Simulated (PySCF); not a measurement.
Isomers of C5H13OPSi2, one GFN2-xTB conformer each. Single-point energies are computed at PBE0/pcSseg-1 (PySCF, gas phase, no added dispersion term), electronic only.

Problem. Rank them by PBE0/pcSseg-1 energy, lowest first (kJ/mol).
A. `[PH2:1][Si@H:2]1[CH2:3][Si@H:4]([O:5][CH:6]2[CH2:7][CH2:8]2)[CH2:9]1` with H–P1–Si2–C3 179° and 87°, C3–Si4–O5–C6 78°, Si4–O5–C6–C7 -151°
B. `[PH2:1][Si@H:2]1[CH2:3][Si@@H:4]([O:5][CH:6]2[CH2:7][CH2:8]2)[CH2:9]1` with H–P1–Si2–C3 166° and 73°, C3–Si4–O5–C6 -40°, Si4–O5–C6–C7 80°, P1–Si2–C3–Si4 103°, Si2–C3–Si4–O5 -99°, O5–C6–C7–C8 107°, C3–Si4–C9–Si2 -9°
C. `[CH2:1]=[C:2]([CH2:3][SiH2:4][SiH2:5][PH2:6])[C:7]([CH3:8])=[O:9]` with C1–C2–C3–Si4 128°, C2–C3–Si4–Si5 99°, C3–Si4–Si5–P6 -59°, Si4–Si5–P6–H -83° and -176°, C1–C2–C7–C8 33°
D. `[CH2:1]=[C:2]([CH2:3][SiH3:4])[Si@@:5]1([PH2:6])[CH2:7][CH2:8][O:9]1` with C1–C2–C3–Si4 100°, C1–C2–Si5–P6 -42°, C2–Si5–P6–H 33° and -60°
E. `[CH:1]#[C:2][CH2:3][CH2:4][Si@@:5]([SiH3:6])([PH2:7])[O:8][CH3:9]` with C2–C3–C4–Si5 175°, C3–C4–Si5–Si6 56°, C4–Si5–P7–H -77° and -169°, C4–Si5–O8–C9 -72°
F. `[CH:1]#[C:2][SiH2:3][Si@@H:4]([PH2:5])[O:6][CH:7]([CH3:8])[CH3:9]` with C2–Si3–Si4–P5 74°, Si3–Si4–P5–H -65° and 28°, Si3–Si4–O6–C7 -167°, Si4–O6–C7–C8 99°
G. `[CH3:1][Si@@:2]([OH:3])([SiH2:4][PH2:5])[C:6]1=[CH:7][CH2:8][CH2:9]1` with C1–Si2–O3–H -58°, C1–Si2–Si4–P5 179°, Si2–Si4–P5–H -43° and 49°, C1–Si2–C6–C7 129°

Solution. A (0.0), B (2.7), G (18.0), D (61.6), C (109.4), F (118.6), E (159.5).

As drawn, the lowest has a three-membered ring and a four-membered ring, which the highest lacks; the highest has a C≡C bond and an Si–Si bond, which the lowest lacks. Neighbours about 10 kJ/mol apart or less (P[Si@H]1C[Si@H](OC2CC2)C1 and P[Si@H]1C[Si@@H](OC2CC2)C1; C=C(C[SiH2][SiH2]P)C(C)=O and C#C[SiH2][Si@@H](P)OC(C)C) can change places with a better method, another conformer or zero-point energy. P[Si@H]1C[Si@H](OC2CC2)C1 and P[Si@H]1C[Si@@H](OC2CC2)C1 are stereoisomers, 2.7 kJ/mol apart in the conformers taken. GFN2-xTB itself gives, in the same order: 0.0, 1.4, 23.6, 15.7, 65.5, 31.8, 76.0. Both levels put the same isomer lowest; measured from each level's own lowest isomer, the values differ by up to 86.8 kJ/mol (C#C[SiH2][Si@@H](P)OC(C)C: 31.8 against 118.6).

Problem. Which frontier levels, dipoles and rotational constants go with these structures?

Solution. 
| SMILES | HOMO (eV, PBE0/pcSseg-1) | LUMO (eV) | dipole (D) | A, B, C (MHz) |
| --- | --- | --- | --- | --- |
| P[Si@H]1C[Si@H](OC2CC2)C1 | -7.38 | 0.30 | 1.39 | 3127, 407.4, 395.0 |
| P[Si@H]1C[Si@@H](OC2CC2)C1 | -7.31 | 0.18 | 1.25 | 1302, 752.8, 560.3 |
| C[Si@@](O)([SiH2]P)C1=CCC1 | -6.92 | -0.47 | 3.31 | 1099, 674.0, 523.5 |
| C=C(C[SiH3])[Si@@]1(P)CCO1 | -7.11 | -0.70 | 1.96 | 1182, 721.7, 617.2 |
| C=C(C[SiH2][SiH2]P)C(C)=O | -6.84 | -1.94 | 3.62 | 1399, 753.4, 528.9 |
| C#C[SiH2][Si@@H](P)OC(C)C | -7.25 | -0.47 | 0.50 | 1490, 513.7, 421.6 |
| C#CCC[Si@@]([SiH3])(P)OC | -7.28 | -0.28 | 0.70 | 1077, 555.7, 494.6 |

Time and hardware: 7 timed runs behind this (PBE0/pcSseg-1 NMR shielding; inputs of 22 atoms) took 93 s to 3.6 min of wall time each (median 2.7 min), on one thread of various Arm Neoverse and Intel Xeon processors. The hosts were shared with other jobs, which can slow a run.
